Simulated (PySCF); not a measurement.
# Frontier orbitals and the lowest excitations

Methylcyclooctane, C9H18.
Geometry (PBE0-D3(BJ)/def2-SVP, Å), atoms numbered from 1 in this order:
```xyz
27
C9H18 angstrom
C      2.6831    0.0765    0.6429
C      1.5614   -0.1889   -0.3550
C      0.8016    1.0887   -0.7254
C      0.0703    1.8456    0.3784
C     -1.0894    1.1234    1.0680
C     -2.0745    0.4107    0.1303
C     -1.8874   -1.0993   -0.0192
C     -0.6015   -1.6214   -0.6607
C      0.6915   -1.3615    0.1227
H      2.2839    0.3920    1.6206
H      3.3621    0.8681    0.2889
H      3.2848   -0.8298    0.8147
H      2.0339   -0.5231   -1.2978
H      0.0876    0.8534   -1.5318
H      1.5272    1.7821   -1.1844
H     -0.3260    2.7714   -0.0744
H      0.7891    2.1830    1.1442
H     -0.7064    0.4021    1.8081
H     -1.6350    1.8747    1.6617
H     -3.0986    0.5694    0.5053
H     -2.0569    0.8902   -0.8648
H     -1.9786   -1.5570    0.9834
H     -2.7406   -1.4912   -0.5987
H     -0.7263   -2.7094   -0.7838
H     -0.5062   -1.2274   -1.6880
H      0.4505   -1.2347    1.1917
H      1.3260   -2.2625    0.0844
```

Method: TDDFT PBE0/def2-SVPD, vertical, gas phase, core orbitals frozen in the response in PySCF 2.14.0, density-fitted response routines.

Frontier orbitals with the atoms that hold most of them (Löwdin shares over 4%, at most four atoms; ? is withheld):

```json
{"orbital": "LUMO+2", "ε (eV)": "1.16", "atoms": "C7 12%, H22 10%, H23 8%, H20 7%"}
{"orbital": "LUMO+1", "ε (eV)": "1.05", "atoms": "H25 10%, H18 8%, H10 8%, H14 7%"}
{"orbital": "LUMO", "ε (eV)": "0.70", "atoms": "?"}
{"orbital": "HOMO", "ε (eV)": "?", "atoms": "C2 10%, C9 10%, C5 9%, C4 8%"}
{"orbital": "HOMO-1", "ε (eV)": "-8.34", "atoms": "?"}
{"orbital": "HOMO-2", "ε (eV)": "-8.43", "atoms": "C9 13%, C2 13%, C3 10%, C8 7%"}
{"orbital": "HOMO-3", "ε (eV)": "-8.89", "atoms": "C2 12%, C6 12%, C8 9%, C4 9%"}
```

Question: Which atoms hold the HOMO-1, and with what shares?

Answer: C3 (bonded to 2 C and 2 H) 9%; C7 (bonded to 2 C and 2 H) 9%; C4 (bonded to 2 C and 2 H) 9%; C6 (bonded to 2 C and 2 H) 8%.

Question: Give the leading atoms of the LUMO.

Answer: C1 (bonded to C and 3 H) 8%; C4 (bonded to 2 C and 2 H) 6%; C3 (bonded to 2 C and 2 H) 6%; H15 (bonded to C) 5%. By element: carbon 20% or more, hydrogen 5% or more.

Question: What is the HOMO energy, and the HOMO–LUMO gap?

Answer: ε(HOMO) = -8.03 eV; the gap is 8.73 eV (0.3210 hartree).

Question: How does S1 compare with the orbital gap of 8.73 eV?

Answer: S1 is at 7.70 eV (f = 0.0002), 1.03 eV below the gap, made of HOMO→LUMO (97%). Without the coupling terms of the response equations the lowest excitation would equal the gap.

Question: Give energy, strength and leading configuration of S1, S2, S3, S4, S7 and S8, and follow the Löwdin shares of the leading atoms from the occupied to the empty orbital.

Answer: 
- S1 (7.70 eV, f 0.0002), HOMO→LUMO (97%): C2 10% → at most 6%, C9 10% → at most 6%, C1 at most 9% → 8%, C4 8% → 6%
- S2 (8.01 eV, f 0.0055), HOMO-1→LUMO (96%): C3 9% → 6%, C7 9% → at most 6%, C1 at most 9% → 8%, C4 9% → 6%
- S3 (8.04 eV, f 0.020), HOMO→LUMO+1 (93%): C2 10% → at most 8%, C9 10% → at most 8%, H25 at most 9% → 10%, H18 at most 9% → 8%
- S4 (8.09 eV, f 0.0087), HOMO-2→LUMO (92%): C9 13% → at most 6%, C2 13% → at most 6%, C1 at most 8% → 8%, C4 at most 8% → 6%
- S7 (8.34 eV, f 0.011), HOMO-1→LUMO+1 (95%): C3 9% → at most 8%, C7 9% → at most 8%, H25 at most 9% → 10%, H18 at most 9% → 8%
- S8 (8.45 eV, f 0.051), HOMO-2→LUMO+1 (78%): C9 13% → at most 8%, C2 13% → at most 8%, H25 at most 8% → 10%, H18 at most 8% → 8%

Löwdin shares depend on the basis, the more so with diffuse functions.

One conformer stands for the species.

Timing: the TDDFT PBE0/def2-SVPD run behind this (27 atoms in its input) took 9.7 min on one thread (processor not recorded).
